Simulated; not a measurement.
The gradient vanishes at this geometry of PtH2.

```xyz
3

Pt    -0.0045     0.0162    -0.7432
H      1.0272     0.0198     0.3659
H     -1.0226    -0.0361     0.3772
```
Charge 0, spin multiplicity 1.

Task: A frequency calculation with CAM-B3LYP/def2-TZVP with def2 ECPs, unrestricted follows. What does it show?

Result: Minimum. Harmonic wavenumbers (cm⁻¹): 803, 2430, 2478. No other multiplicity that converged ends lower. At this point <S²> = 0.00. Spin–orbit coupling is left out, which matters for heavy atoms.
